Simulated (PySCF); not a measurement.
Compound: C5H14GaN.
Bonds: C1–N2, N2–C3, N2–C4, C4–C5, C5–C6, C6–Ga7, N2–Ga7. Hydrogens: H8, H9, H10 on C1; H11, H12, H13 on C3; H14, H15 on C4; H16, H17 on C5; H18, H19 on C6; H20, H21 on Ga7.

All values: CAM-B3LYP/def2-SVPD (PySCF, non-relativistic), on one gas-phase PBE0-D3(BJ)/def2-SVP geometry that isn't relaxed in the solvent. The solvent is an IEF-PCM continuum (Bondi radii, 1.10 Å for H, scaled by 1.2). Only the electrostatic response of the medium enters. Spin–orbit coupling is left out although an atom past zinc is present.

Gas phase at CAM-B3LYP/def2-SVPD: HOMO -8.10 eV, LUMO 0.94 eV, dipole 4.08 D.

Task: What does the continuum do to the energy, the frontier levels and the dipole at CAM-B3LYP/def2-SVPD in dichloromethane and methanol?

Result: 
| solvent | ε | E(solvent) − E(gas) (kcal/mol) | polarisation term (kcal/mol) | distortion of the solute (kcal/mol) | HOMO (eV) | LUMO (eV) | dipole (D) |
| --- | --- | --- | --- | --- | --- | --- | --- |
| dichloromethane | 8.93 | -4.90 | -5.88 | 0.98 | -8.18 | 1.08 | 5.29 |
| methanol | 32.61 | -5.66 | -6.98 | 1.32 | -8.20 | 1.07 | 5.49 |

The first energy column is the sum of the next two and covers electrostatics alone. The atom shares or the degeneracy of the LUMO differ from the gas phase in dichloromethane and methanol, so that column needn't follow one orbital. From dichloromethane to methanol the lowering changes by a factor 1.15, Onsager's factor (ε − 1)/(2ε + 1) by 1.14 and ε itself by 3.7.

Task: Which radius a makes the point-dipole formula ΔE = −[(ε − 1)/(2ε + 1)]·μ²/a³ give the value in methanol, with the gas-phase dipole?

Result: μ = 1.603 au and |ΔE| = 0.00902 Eh give a = 2.72 Å; the farthest nucleus lies 3.11 Å from the centroid of the nuclei, so such a sphere wouldn't even hold the nuclei. The formula assumes a rigid point dipole at the centre of a sphere.

Task: How does the static polarisability (CAM-B3LYP/def2-SVPD, frozen core, with the continuum's full static response) change?

Result: 
```csv
medium,isotropic (au),principal values (au),⟨r²⟩ of the electrons (bohr²)
gas,98.4,"92.1, 100.3, 102.8",1119.9
dichloromethane,131.7,"127.0, 130.5, 137.7",1119.9
methanol,138.5,"134.8, 136.0, 144.6",1119.9
```

The isotropic value in methanol is 1.41 times the gas-phase one; no cavity-field correction is applied. ⟨r²⟩ is taken about the centre of nuclear charge.

On an Intel Xeon at 2.50 GHz with one thread, on a shared host, this took 3.1 min and 1.6 GiB of memory at its peak. This is the whole response run at CAM-B3LYP/def2-SVPD in methanol, SCF included.
